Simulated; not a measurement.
Results of a calculation; reference values are marked as such.
Pu4+, 90 electrons, occupied as [Rn] 5f4.

Level of theory: scalar-relativistic Kohn-Sham, BP86, spin-unpolarised, spherical densities, finite nucleus; Fermi nuclear charge, rms radius 5.8948 fm (a radial shooting solver on a logarithmic mesh with Libxc functionals).

Energy parts (eV):
part                       energy
total                  -804075.91
kinetic                 952904.74
electron-nucleus      -2038175.81
Hartree                 294580.64
exchange-correlation    -13385.48

Orbitals (lengths in bohr, moments of r in powers of bohr; r(90%) holds 90 % of the orbital's charge):
orbital  occ.  eigenvalue (eV)  r(90%)      <r>
1s          2        -122230.8  0.0245  0.01322
2s          2        -23080.85  0.0868  0.05549
2p          6        -19052.05  0.0851  0.05199
3s          2        -5901.120   0.210   0.1432
3p          6        -4787.900   0.221   0.1479
3d         10        -3849.931   0.208   0.1347
4s          2        -1554.551   0.442   0.3094
4p          6        -1190.971   0.482   0.3340
4d         10        -834.8110   0.511   0.3461
4f         14        -461.4802   0.526   0.3404
5s          2        -381.3060   0.901   0.6389
5p          6        -267.3955    1.02   0.7194
5d         10        -149.8393    1.22   0.8382
6s          2         -89.6345    1.95    1.379
6p          6         -60.9547    2.36    1.660
5f          4         -43.2061    1.92    1.225

The highest occupied level is 5f at -43.206 eV. Summed over all electrons, <r^2> = 46.87 bohr^2, which gives a Langevin (diamagnetic) susceptibility term of -37.1 x 10^-6 cm^3/mol. The density falls to 0.001 e/bohr^3 at r = 3.35 bohr. The electron density at the nucleus is 8.03e+06 e/bohr^3 (large components only).

Time and hardware: the run behind this needed 0.18 s of wall time on one thread (processor not recorded).
